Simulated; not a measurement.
**Abstraction of Cl: CHBrClF + C2H9Si2 → CHBrF + C2H9ClSi2**

Species: CHBrClF (bromochlorofluoromethane) `FC(Cl)Br`, singlet; C2H9Si2 `C[SiH][SiH2]C`, doublet; CHBrF `F[CH]Br`, doublet; C2H9ClSi2 `C[SiH2][SiH](C)Cl`, singlet. A radical takes Cl: the energy is the difference in strength between the C–Cl bond broken and the Si–Cl bond made.

Shapes, held fixed at every level: PBE0-D4/def2-TZVP. Flexible molecules stand in one conformer, not always the lowest. Programs: an electronic-structure code. Electronic energies: no zero-point or thermal term.

Q: Estimate ΔE of this reaction.

A: The highest level, CCSD(T)/def2-TZVPP, gives ΔE = -117.0 kJ/mol; the levels span -151.7 to -106.6. The column of differences is taken from that level and isn't an error. No measured value is set beside it here. Open shells run unrestricted. Relativity is left out for Br. Outer-core shells of Br are correlated, in sets that cover them unevenly.

| level | kind | ΔE (kJ/mol) | less CCSD(T)/def2-TZVPP |
| --- | --- | --- | --- |
| HF/def2-TZVPP | Hartree–Fock | -151.7 | -34.7 |
| PBE-D4/def2-TZVPP | GGA | -106.6 | +10.4 |
| B3LYP-D4/def2-TZVPP | global hybrid | -122.9 | -5.9 |
| PBE0-D4/def2-TZVPP | global hybrid | -116.2 | +0.8 |
| wB97M-V/def2-TZVPP | range-separated hybrid | -123.0 | -6.0 |
| CCSD/def2-TZVPP | coupled cluster or CI | -121.7 | -4.7 |
| CCSD(T)/def2-TZVPP | coupled cluster or CI | -117.0 | 0.0 |

Run times: 23 timed runs behind this (inputs of 4 to 14 atoms) needed 1.5 s to 2.8 min of wall time each (median 7.5 s), on 2 threads of AMD EPYC 7R13 (where recorded), plus one NVIDIA H100 GPU for 11 of the runs. Some hosts and some GPUs were shared with other jobs. The program was a development build.
